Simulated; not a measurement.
Input (RI-MP2/def2-TZVPPD): A basis named .json is the Basis Set Exchange file of that set.

Input:
```yaml
crystal:
  periodic: [false, false, false]
  atoms:
    - {symbol: In, position_ang: [0.00000000, 0.00000000, 0.00000000]}
    - {symbol: Br, position_ang: [-0.00000000, -0.00000000, -2.36845066]}
    - {symbol: Br, position_ang: [0.00000000, 0.00000000, 2.36845066]}
basis:
  gaussian:
    orbitals: def2-TZVPPD.json
    fitting: {mean_field: def2-universal-jkfit, correlation: def2-TZVPPD-RIFIT.json}
total_charge: 1
magnetization: {spin_polarized: true, initial_magnetization: 2}
correlation: {method: mp2, electrons: outside_noble_gas}
```

Output:

```
WARN dft: RAYON_NUM_THREADS=1 ignored (pool sized by the plan → 1); use --threads N
Functional definition: HF
integrals: 0.17 GiB planned
750 factors; integrals over basis functions are off by at most 4.6e-1 eV
550 factors; integrals over basis functions are off by at most 1.2e2 eV
mean field: 0.98 GiB planned
mean field evaluation 1: about -145137.1737 eV, gradient 1.2e1 eV
mean field evaluation 2: about -145137.9171 eV, gradient 7.4e0 eV
mean field evaluation 4: about -145138.0973 eV, gradient 5.7e-1 eV
mean field evaluation 8: about -145138.1067 eV, gradient 2.5e-2 eV
mean field evaluation 16: about -145138.1068 eV, gradient 2.6e-5 eV
mean field evaluation 32: about -145138.8231 eV, gradient 5.2e-2 eV
mean field evaluation 64: about -145138.8217 eV, gradient 2.1e-1 eV
mean field evaluation 96: about -145138.6701 eV, gradient 2.2e0 eV
mean field evaluation 128: about -145138.2178 eV, gradient 1.0e1 eV
mean field -145138.82319633 eV, -5333.7533738375 hartree, gradient 2.2e-6 eV, S^2 2.021636; 21 other end points of the search recorded, 0 dependent functions left out
37 core orbitals not correlated, not the lowest: weight in the atoms' cores, before any rotation towards them, 0.658 or more for the frozen orbitals, at most 0.261 for the correlated occupied ones
reference -145138.82319633 eV, -5333.7533738375 hartree; 9, 7 occupied and 124, 126 virtual orbitals, 550 factors
second order -9.04282923 eV of doubles, -0.00000000 eV of singles
Total energy: -145147.86602556 eV, -5334.0856916822 hartree
```
